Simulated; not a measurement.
Kinetic energies: the exact non-interacting value of the Kohn-Sham orbitals and orbital-free approximations, as 100 (|E| - |E exact|)/|E exact|, negative where the magnitude is too small. Species: N4+ [He] 2s1; He [He]. All-electron calculation, non-relativistic Kohn-Sham, LDA (Slater exchange, Perdew-Wang correlation), spin-polarised, spherical densities, point nucleus. Program: a radial shooting solver on a logarithmic mesh with Libxc functionals. Every spin shell is full or empty, so the densities are truly spherical. Functionals are evaluated on that one density, not self-consistently.

| functional | N4+ | He |
|---|---|---|
| exact (hartree) | 47.7732 | 2.76739 |
| Thomas-Fermi | -9.95 | -11.27 |
| TF + vW | +84.13 | +88.73 |
| TF + vW/9 | +0.51 | -0.16 |
| LC94 | +0.31 | -0.47 |
| revAPBEK | +1.09 | +0.35 |
| Perdew 92 | +0.53 | -0.14 |
| Thakkar | +0.52 | -0.15 |
| Pearson | -3.97 | -4.93 |
| LKT | +55.55 | +58.81 |
| DePristo-Kress | -0.11 | -0.37 |
| Ernzerhof | +3.30 | +3.08 |

Run times: of two timed runs behind this, the shorter needed 0.1 s of wall time and the longer 0.11 s, on one thread (processor not recorded).
